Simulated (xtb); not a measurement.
C₄H₁₂Al₂F₂, singlet, at a GFN2-xTB geometry (such geometries of metal compounds can be far from the true shape); GFN2-xTB (xtb).

xtb was given this input:
```
$ xtb mol.xyz --gfn 2 --opt --json

# file mol.xyz
20

Al     1.43967020    -0.01362501     0.01949163
Al    -1.43920895     0.01310938    -0.01903581
F      0.01185166     1.16685794     0.00427857
C      2.18634289    -0.02659944     1.85547841
H      1.90740165    -0.91763179     2.42783060
H      1.87060456     0.83335597     2.45563752
H      3.27852063    -0.00364946     1.83399262
C      2.15181892    -0.01433192    -1.83067662
H      2.83795678    -0.84446631    -2.01856663
H      2.71063360     0.89545855    -2.06741760
H      1.35376688    -0.09271528    -2.57861186
F     -0.01174692    -1.16724441     0.00113466
C     -2.15999064     0.02046430     1.82763452
H     -2.81557277    -0.83147543     2.02728951
H     -2.75395315     0.91251426     2.04490408
H     -1.36377841    -0.01508398     2.58074139
C     -2.17870622     0.02134050    -1.85800141
H     -1.96334345    -0.89847893    -2.41182548
H     -1.79947209     0.84437633    -2.47308341
H     -3.26649274     0.12273712    -1.84214460
```

What the program printed (banner, timings and long lists left out):

```
   ID    Z sym.   atoms
    1   13 Al     1, 2
    2    9 F      3, 12
    3    6 C      4, 8, 13, 17
    4    1 H      5-7, 9-11, 14-16, 18-20

           -------------------------------------------------
          |                Calculation Setup                |
           -------------------------------------------------

           -------------------------------------------------
          |                 G F N 2 - x T B                 |
           -------------------------------------------------

          ...................................................
          :                      SETUP                      :
          :.................................................:
          :  # basis functions                  56          :
          :  # atomic orbitals                  54          :
          :  # shells                           30          :
          :  # electrons                        48          :
          :  max. iterations                   250          :
          :  Hamiltonian                  GFN2-xTB          :
          :  restarted?                      false          :
          :  GBSA solvation                  false          :
          :  PC potential                    false          :
          :  electronic temp.          300.0000000     K    :
          :  accuracy                    1.0000000          :
          :  -> integral cutoff          0.2500000E+02      :
          :  -> integral neglect         0.1000000E-07      :
          :  -> SCF convergence          0.1000000E-05 Eh   :
          :  -> wf. convergence          0.1000000E-03 e    :
          :  Broyden damping             0.4000000          :
          :  net charge                          0          :
          :  unpaired electrons                  0          :
          ...................................................

 iter      E             dE          RMSdq      gap      omega  full diag
   1    -26.6059287 -0.266059E+02  0.126E+01    5.80       0.0  T
   2    -26.6742788 -0.683501E-01  0.944E+00    5.80       1.0  T
   3    -26.6532744  0.210044E-01  0.360E+00    5.54       1.0  T
   4    -26.6822933 -0.290189E-01  0.837E-01    6.15       1.0  T
   5    -26.6865783 -0.428509E-02  0.180E+00    5.69       1.0  T
   6    -26.6917758 -0.519747E-02  0.650E-01    5.83       1.0  T
   7    -26.6923725 -0.596714E-03  0.148E-01    5.94       1.0  T
   8    -26.6925057 -0.133156E-03  0.292E-02    5.92       1.0  T
[...]
         :: total energy             -26.443674983531 Eh    ::
 * total energy  :   -26.4436750 Eh     change       -0.9578116E-11 Eh
   *** GEOMETRY OPTIMIZATION CONVERGED AFTER 1 ITERATIONS ***
         :: total energy             -26.443674983543 Eh    ::
[...]
 ---------------------------------------------------------------------------
     1  13 Al   3.728 --     4 C    1.021     8 C    1.020     3 F    0.621
                            12 F    0.619
     2  13 Al   3.728 --    17 C    1.021    13 C    1.020    12 F    0.621
                             3 F    0.619
     3   9 F    1.342 --     1 Al   0.621     2 Al   0.619
     4   6 C    3.918 --     1 Al   1.021     7 H    0.940     5 H    0.922
                             6 H    0.922
     5   1 H    0.996 --     4 C    0.922
     6   1 H    0.996 --     4 C    0.922
     7   1 H    0.999 --     4 C    0.940
     8   6 C    3.917 --     1 Al   1.020     9 H    0.935    10 H    0.932
                            11 H    0.915
     9   1 H    0.998 --     8 C    0.935
    10   1 H    0.998 --     8 C    0.932
    11   1 H    0.994 --     8 C    0.915
    12   9 F    1.342 --     2 Al   0.621     1 Al   0.619
    13   6 C    3.917 --     2 Al   1.020    14 H    0.934    15 H    0.933
                            16 H    0.915
    14   1 H    0.998 --    13 C    0.934
    15   1 H    0.998 --    13 C    0.933
    16   1 H    0.994 --    13 C    0.915
    17   6 C    3.918 --     2 Al   1.021    20 H    0.939    18 H    0.923
                            19 H    0.921
    18   1 H    0.996 --    17 C    0.923
    19   1 H    0.996 --    17 C    0.921
    20   1 H    0.999 --    17 C    0.939
 ---------------------------------------------------------------------------

Topologies differ in total number of bonds
Writing topology from bond orders to xtbtopo.mol

molecular dipole:
                 x           y           z       tot (Debye)
 q only:        0.001      -0.000      -0.002
   full:        0.001      -0.000      -0.002       0.005
molecular quadrupole (traceless):
                xx          xy          yy          xz          yz          zz
 q only:        1.855      -0.023      -2.635       0.202      -0.007       0.780
  q+dip:       -0.569      -0.033      -6.284       0.226      -0.025       6.852
   full:        3.399      -0.030      -1.929       0.248      -0.003      -1.470

optimized geometry written to: xtbopt.xyz

           -------------------------------------------------
          | TOTAL ENERGY              -26.443674983543 Eh   |
          | GRADIENT NORM               0.000057563215 Eh/α |
          | HOMO-LUMO GAP               5.913727896433 eV   |
           -------------------------------------------------

normal termination of xtb
```
